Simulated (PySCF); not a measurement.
Al2F2H4, neutral, multiplicity 1. Atoms are numbered in the order given.

```xyz
8

Al     0.0000     0.0000    -1.4144
Al     0.0000     0.0000     1.4144
F      0.0000     1.1887     0.0000
H     -1.4165     0.0000    -2.0995
H      1.4165     0.0000    -2.0995
F      0.0000    -1.1887     0.0000
H     -1.4165     0.0000     2.0995
H      1.4165     0.0000     2.0995
```
Charge 0, spin multiplicity 1.

Coordinates come from a ωB97X-D3(BJ)/def2-SVP optimisation. The isomer is the one that the SMILES or the coordinates give; other isomers of the formula were not compared.

The numbers are results of C-PCM-B3LYP/def2-SVP run with PySCF, not measurements.

The values are the electrostatic part of the solvation free energy, E(continuum) − E(gas) at the gas-phase geometry, in a cavity of scaled van der Waals radii (PySCF's table); cavitation and dispersion terms are not included. A continuum can't describe solvent molecules that bind to the metal. In vacuum the orbital gap is 7.72 eV. The dipole moment in vacuum is 0.00 D.

Computed values in water (ε = 78.36), acetone (ε = 20.49), chloroform (ε = 4.71):
```json
[
 {"solvent": "water", "ε": "78.36", "ΔG(elec) (kcal/mol)": "-4.4", "dipole (D)": "0.00", "gap (eV)": "7.96"},
 {"solvent": "acetone", "ε": "20.49", "ΔG(elec) (kcal/mol)": "-4.2", "dipole (D)": "0.00", "gap (eV)": "7.95"},
 {"solvent": "chloroform", "ε": "4.71", "ΔG(elec) (kcal/mol)": "-3.5", "dipole (D)": "0.00", "gap (eV)": "7.91"}
]
```
